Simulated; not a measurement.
Program: an electronic-structure code. Geometries: PBE0-D4/def2-TZVP. ΔE: electronic, gas phase. CCSD(T)/CBS is the MP2 limit (def2-TZVPP, def2-QZVPP) plus CCSD(T) − MP2 in def2-TZVPP, frozen cores. This one scheme is used for every species. DFT in def2-TZVPP. One conformer a species, not always the lowest.

Consider the cleavage of the B–Si bond: `CB(F)[SiH2]F` + `C=N` → `C=NB(C)F` + `F[SiH3]`.

`CB(F)[SiH2]F`:

```xyz
10

C     1.555   -0.107   -0.314
B     0.068    0.091   -0.718
F    -0.244    0.309   -1.995
Si   -1.499    0.055    0.590
F    -0.947   -0.217    2.078
H     2.244   -0.110   -1.161
H     1.851    0.689    0.381
H     1.676   -1.034    0.257
H    -2.236    1.349    0.615
H    -2.469   -1.027    0.267
```

`C=N`:

Cartesian coordinates in Å:
```
C 0.029 0.386 0.046
N -0.586 -0.710 0.141
H 1.039 0.505 -0.363
H -0.463 1.298 0.392
H -0.019 -1.479 -0.216
```

`C=NB(C)F`:

```xyz
10

C     1.659   -0.809   -0.975
N     0.581   -0.226   -0.782
B    -0.694    0.023   -0.301
C    -0.965    0.737    1.066
F    -1.733   -0.307   -1.088
H     1.865   -1.814   -0.584
H     2.463   -0.341   -1.554
H    -1.531    1.659    0.904
H    -1.589    0.097    1.698
H    -0.056    0.982    1.616
```

`F[SiH3]`:

Cartesian coordinates in Å:
```
F -1.246 0.890 -0.298
Si 0.032 -0.023 0.008
H -0.064 -0.507 1.405
H 1.249 0.802 -0.175
H 0.028 -1.162 -0.939
```

```json
{"level": "PBE0", "ΔE (kJ/mol)": "-111.0"}
{"level": "MP2/def2-TZVPP", "ΔE (kJ/mol)": "-119.5"}
```

Problem. What does CCSD(T)/CBS give? (An estimate is asked.)

Solution. Computed: -110.1 kJ/mol. The listed levels differ from it by -0.9, -9.4 kJ/mol.

Largest T1 diagnostic among the species: 0.013.

CCSD(T)/CBS has its own doubt, a few kJ/mol and more with outer-core shells, so smaller differences from it don't rank the levels.

Wall-clock times of runs on species here (5 to 10 atoms): PBE0-D4/def2-TZVPP single point (4 runs), 0.55 to 2.7 s each on 2 to 4 threads; CCSD(T)/def2-QZVPP single point (2 runs), 13 to 21 s each on 2 threads; MP2/def2-QZVPP single point (2 runs), 14 to 22 s each on 2 to 4 threads; PBE0-D4/def2-TZVP relaxation (4 runs), 2.8 to 74 s each on 2 to 4 threads. They ran on AMD EPYC 7B13 or Intel Xeon Platinum 8488C (where recorded). Some hosts were shared, and the program was a development build.
